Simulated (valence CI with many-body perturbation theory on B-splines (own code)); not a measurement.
**From CI to CI+MBPT in Ds⁷⁹⁺**

Computed by relativistic CI+MBPT: three valence electrons over a frozen Dirac-Fock core [Ar] 3d10, a basis of 11 s, 11 p, 9 d, 7 f, 5 g, 2 h, 1 i functions for each j, with the one-electron correlation potential Σ1 (screened to all orders), the two-electron term Σ2, the three-electron term Σ3, Breit, model QED; selected single and double excitations, second order for the rest (own B-spline code, finite nucleus).

The last digits are not significant, and no measured levels were compared; by estimate large intervals hold to a few tenths of a per cent, small ones and those within an open d or f shell to about a per cent.

Each rung adds one term. CI alone is the Dirac-Coulomb CI over the frozen core; QED comes last and gives the full result, which names the levels. Energies are above (4s^2 4p1/2) J=1/2 on the same rung, in eV.

Levels are named by their leading jj configuration (3d3/2^4 stands for four electrons in 3d with j = 3/2), which in mixed levels can hold well under half, so a name can repeat and another be missing. Letters in brackets count levels of one name in rising energy.

| Level | CI alone |
| --- | --- |
| (4s 4p1/2^2) J=1/2 | 205.2 |
| (4s^2 4p3/2) J=3/2 | 874.4 |
| (4s 4p1/2 4p3/2) J=3/2 [a] | 1052.9 |
| (4s 4p1/2 4p3/2) J=5/2 | 1069.6 |
| (4s 4p1/2 4p3/2) J=3/2 [b] | 1089.2 |
| (4s 4p1/2 4p3/2) J=1/2 | 1092.6 |
| (4s^2 4d3/2) J=3/2 | 1178.7 |
| (4p1/2^2 4p3/2) J=3/2 | 1293.6 |
| (4s^2 4d5/2) J=5/2 | 1335.1 |
| (4s 4p1/2 4d3/2) J=3/2 [a] | 1340.8 |
| (4s 4p1/2 4d3/2) J=5/2 | 1357.1 |
| (4s 4p1/2 4d3/2) J=1/2 | 1380.6 |
| (4s 4p1/2 4d3/2) J=3/2 [b] | 1385.7 |
| (4s 4p1/2 4d5/2) J=5/2 [a] | 1515.4 |
| (4s 4p1/2 4d5/2) J=7/2 | 1529.1 |
| (4s 4p1/2 4d5/2) J=5/2 [b] | 1538.8 |

(1) What do these energies become with core correlation, Breit and QED?

(2) How does the ionisation energy move along the ladder, and which term matters most?

## Answers

(1) (4s 4p1/2^2) J=1/2 205.1 (-0.12); (4s^2 4p3/2) J=3/2 866.3 (-8.07); (4s 4p1/2 4p3/2) J=3/2 [a] 1045.4 (-7.56); (4s 4p1/2 4p3/2) J=5/2 1061.2 (-8.37); (4s 4p1/2 4p3/2) J=3/2 [b] 1080.3 (-8.85); (4s 4p1/2 4p3/2) J=1/2 1083.5 (-9.06); (4s^2 4d3/2) J=3/2 1166.8 (-11.96); (4p1/2^2 4p3/2) J=3/2 1284.5 (-9.09); (4s^2 4d5/2) J=5/2 1321.7 (-13.43); (4s 4p1/2 4d3/2) J=3/2 [a] 1330.3 (-10.48); (4s 4p1/2 4d3/2) J=5/2 1345.9 (-11.21); (4s 4p1/2 4d3/2) J=1/2 1368.7 (-11.92); (4s 4p1/2 4d3/2) J=3/2 [b] 1373.7 (-12.09); (4s 4p1/2 4d5/2) J=5/2 [a] 1502.5 (-12.88); (4s 4p1/2 4d5/2) J=7/2 1515.4 (-13.69); (4s 4p1/2 4d5/2) J=5/2 [b] 1525.3 (-13.50).

(2) CI alone 7365.8, + Σ1 7368.5, + Σ2 7369.0, + Σ3 7368.9, + Breit 7352.6, + QED 7351.0 eV. The largest step is Breit, -16.3 eV. NIST lists 7350 ± 140 eV (theoretical).

The calculation behind this took 2 min of wall time on one thread of Arm Neoverse V1. The host was shared with other jobs, which can slow a run.
